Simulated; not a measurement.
Polarisabilities and homonuclear dispersion coefficients (atomic units). Method: non-relativistic Kohn-Sham, LB94 model potential, spin-polarised, spherical densities, point nucleus; open shells are filled with parallel spins first (spin-orbit coupling, left out, can overturn this in heavy ions); computed with a radial shooting solver on a logarithmic mesh with Libxc functionals. Response by self-consistent Sternheimer equations with the Hartree and adiabatic LDA kernel. For heavy and open-shell atoms this level of theory can miss by tens of per cent. "Uncoupled" leaves out the induced potential. Quadrupole and octupole values are given only where no p, d or f shell is open. The Sternheimer factor gamma scales a distant field gradient at the nucleus by 1 - gamma.

| species | configuration | alpha1 (bohr^3) | alpha1, uncoupled | alpha2 (bohr^5) | alpha3 (bohr^7) | C6 | C8 | Sternheimer gamma | recommended alpha1 |
|---|---|---|---|---|---|---|---|---|---|
| Al+ | [Ne] 3s2 | 21.67 | 37.05 | 110.8 | 899.4 | 103.1 | 3223 | -0.688 | - |
| Zr+ | [Kr] 4d2 5s1 | 49.77 | 74.41 | - | - | 389.4 | - | - | - |
| Cl+ | [Ne] 3s2 3p4 | 8.832 | 14.00 | - | - | 41.97 | - | - | - |
| C3+ | [He] 2s1 | 3.213 | 3.839 | 1.731 | 4.348 | 2.420 | 11.35 | 0.277 | - |
| Cl | [Ne] 3s2 3p5 | 14.92 | 22.74 | - | - | 94.26 | - | - | 14.6 +/- 0.1 |
| In | [Kr] 4d10 5s2 5p1 | 53.69 | 84.05 | - | - | 509.8 | - | - | 65 +/- 4 |

Recommended values: Schwerdtfeger and Nagle, table of static dipole polarisabilities (2023 update), measured or computed.

Beside tabulated values, note that relativity, absent from the non-relativistic runs, is large for the heavy elements.

Run times: 6 timed runs behind this took 0.11 to 3.1 s of wall time each (median 0.7 s), on one thread (processor not recorded).
